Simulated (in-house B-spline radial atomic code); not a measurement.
# Pa⁸⁺: [Xe] (4f5/2)6 (4f7/2)7 5d10 6s2 6p4 (with a hole in an inner shell)

Level of theory: Dirac-Hartree-Fock, average of the jj configuration, Fermi nucleus of rms radius 5.69952 fm; calculated with an all-electron radial atomic-structure program (B-spline basis).

Screening seen three ways: the hydrogenic charge with the same mean radius, Z_r = [3n² - l(l+1)]/(2<r>), the one with the same energy, Z_e = n√(-2ε), and Slater's rules. Values are occupation-weighted means over j. An effective charge above Z reflects the relativistic contraction of the inner shells.

```tsv
shell	electrons	ε (eV)	<r> (bohr)	Z_r	Z_e	Slater
1s	2	-113550	0.01388	108.08	91.35	90.70
2s	2	-21416	0.05748	104.38	79.35	86.85
2p	6	-18201	0.05338	93.67	73.15	86.85
3s	2	-5573.5	0.1494	90.33	60.72	79.75
3p	6	-4651	0.1526	81.89	55.47	79.75
3d	10	-3697.6	0.1403	74.83	49.46	69.85
4s	2	-1552.2	0.3246	73.94	42.72	63.25
4p	6	-1240.3	0.3462	66.44	38.19	63.25
4d	10	-879.34	0.361	58.16	32.16	51.85
4f	13	-514.96	0.3575	50.34	24.61	40.80
5s	2	-444.09	0.6771	55.39	28.57	34.20
5p	6	-342.02	0.7515	48.57	25.07	34.20
5d	10	-217.07	0.8717	39.58	19.97	20.85
6s	2	-150.63	1.393	38.77	19.96	14.95
6p	4	-119.76	1.582	33.50	17.80	14.95
```

The least bound orbital is 6p3/2 at -115.6 eV, and it is also the most diffuse (<r> = 1.627 bohr). The part-filled 4f shell lies below the filled 6s shell in orbital energy.

For the 1s electron the small component carries 12.4 % of the norm, the zero-frequency Breit interaction raises the level by 491.9 eV, self-energy by 334.9 eV, and vacuum polarisation lowers it by 82.2 eV.

Time and hardware: the run behind this took 2.3 s of wall time on one thread (processor not recorded).
